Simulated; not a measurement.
All-electron atom: the seaborgium ion Sg3+ in [Rn] 5f14 6d2 7s1 (not the ground configuration). All-electron calculation, non-relativistic Kohn-Sham, AM05, spin-unpolarised, spherical densities, point nucleus; relativity is left out, which matters for an element this heavy. Program: a radial shooting solver on a logarithmic mesh with Libxc functionals.

X-ray form factor f0, the Fourier transform of the density (f0(0) = 103):

| sin(theta)/lambda (1/angstrom) | f0 (electrons) |
|---|---|
| 0.05 | 101.949 |
| 0.1 | 99.074 |
| 0.15 | 95.002 |
| 0.2 | 90.338 |
| 0.25 | 85.491 |
| 0.3 | 80.701 |
| 0.4 | 71.803 |
| 0.5 | 64.153 |
| 0.6 | 57.712 |
| 0.8 | 47.659 |
| 1 | 40.455 |
| 1.25 | 34.114 |
| 1.5 | 29.239 |
| 2 | 21.238 |

Run time: the run behind this took 0.16 s (wall time) on one thread (processor not recorded).
